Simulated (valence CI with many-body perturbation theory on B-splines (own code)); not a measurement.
## Pa76+ in brief

Calculated by relativistic CI+MBPT: five valence electrons over a frozen Dirac-Fock core [Ne], radial functions for each j: 11 s, 11 p, 10 d, 8 f, 5 g, 2 h, with the one-electron correlation potential Σ1, the two-electron term Σ2, the three-electron term Σ3, Breit, model QED; selected CI, second order for the rest, scaled by the run's own slope (own B-spline code, finite nucleus).

The last digits are not significant, and no measured levels were compared; by estimate large intervals hold to a few tenths of a per cent, small ones and those within an open d or f shell to about a per cent. Among the levels kept, up to 3300 cm⁻¹ of a level comes from second order outside the variational space, and about a tenth of that is noise between levels of different J, which matters for small intervals.

Levels are named by their leading jj configuration (3d3/2^4 stands for four electrons in 3d with j = 3/2), which in mixed levels can hold well under half, so a name can repeat and another be missing.

Rates and lifetimes use the calculated energies. Strong lines usually hold to 10 to 20 %, long lifetimes can be off by a factor of two.

**Question.** What is the ground level?

**Answer.** (3s^2 3p1/2^2 3p3/2) J=3/2, composition 49 % 3s2 3p3 2P° + 27 % 3s2 3p3 2D° + 23 % 3s2 3p3 4S°, g = 1.322.

**Question.** Among levels below 2918.0 eV, which E1 lines absorb most strongly from the ground level?

**Answer.** to (3s^2 3p1/2 3p3/2 3d3/2) J=3/2 at 0.9284 nm, f = 0.521; to (3s^2 3p1/2 3p3/2 3d3/2) J=5/2 at 0.9433 nm, f = 0.371; to (3s^2 3p1/2 3p3/2 3d3/2) J=1/2 at 0.9312 nm, f = 0.175.

**Question.** What is the ionisation energy?

**Answer.** 9949.4 eV; NIST lists 9950 ± 110 eV (theoretical).

**Question.** Name the longest-lived excited levels whose lifetime is computed, and their main decay.

**Answer.** (3s^2 3p1/2 3p3/2 3d5/2) J=9/2 at 1485.5 eV lives 3.71 ns, mostly by E2 to (3s^2 3p1/2^2 3d5/2) J=5/2; (3s^2 3p1/2 3p3/2 3d3/2) J=7/2 at 1273.1 eV lives 236 ps, mostly by E1 to (3s^2 3p1/2 3p3/2^2) J=5/2; (3s^2 3p1/2 3p3/2^2) J=1/2 at 997.0 eV lives 207 ps, mostly by M1 to (3s^2 3p1/2^2 3p3/2) J=3/2.

**Question.** How well does LS coupling describe the low levels?

**Answer.** Among the lowest 20 levels the leading LS term, summed over configurations, holds 54 % on average. For single configurations the figures are 51 % in LS and 92 % in jj coupling. Terms mix most in the J = 3/2 level at 1265.0 eV, where the leading one holds 26 %.

**Question.** Where does the other parity begin?

**Answer.** At (3s^2 3p1/2^2 3d3/2) J=3/2, 300.4 eV.

The run behind this took 2.6 min (wall time) on one thread of Arm Neoverse V1. The host was shared with other jobs.
